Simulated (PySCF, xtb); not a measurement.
Al(Cl)2(OH)(NH3) (AlCl2H4NO), SMILES N.[OH][Al]([Cl])[Cl] (of its parts, which are bonded in the computed structure), neutral, multiplicity 1.

xtb with GFN2-xTB at its own geometry gives an orbital gap of 7.10 eV and a dipole moment of 6.16 D.

Geometry optimised at r2SCAN-D4/def2-SVP. The structure was generated by enumeration; whether it is a known compound was not checked. The values are those of a single conformer.

What does PBE/def2-TZVP in PySCF give? (The exact figures need the calculation; the answer reports its results.)

gap 5.56 eV (levels -6.68 and -1.12 eV), dipole 5.03 D.
